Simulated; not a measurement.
Someone proposes this structure and relaxes it. SnHF, start shape: linear.

```xyz
3

Sn     0.0000     0.0000     0.0900
H      0.0000     0.0000     1.8559
F      0.0000     0.0000    -1.9460
```
Charge 0, spin multiplicity 1.

**Question.** Describe the outcome of relaxing it with PBE0-D3(BJ)/def2-TZVP with def2 ECPs, restricted.

**Answer.** After 4 energy evaluations the energy has fallen by 5.31 kcal/mol and the intended bonds are there, in a shape that is linear. The end point (C∞v): saddle of order 2, 964i, 964i cm⁻¹. The lowest imaginary mode moves mainly H2. The symmetry of the start probably held the run here.
Pushed off the saddle, the structure relaxes by a further 56.8 kcal/mol and now the bonds are those of the previous point, in a shape that is bent, 93° (now against before: H–Sn 1.78 against 2.00 Å; F–Sn 1.94 against 2.07 Å; sorted bond angles differing by up to 87°). The end point (Cs): minimum.

Final distances Sn1–H2 1.785 Å, Sn1–F3 1.944 Å; angles at Sn1 93°.

Bonds are judged by distance (1.2 times the sum of covalent radii, 1.32 for bridging hydrogen, 1.5 where pieces are held stiffly; atoms across a flat four-ring of two O, N, S or halogen bridges, and doubly bridged s-block atoms, are not joined).
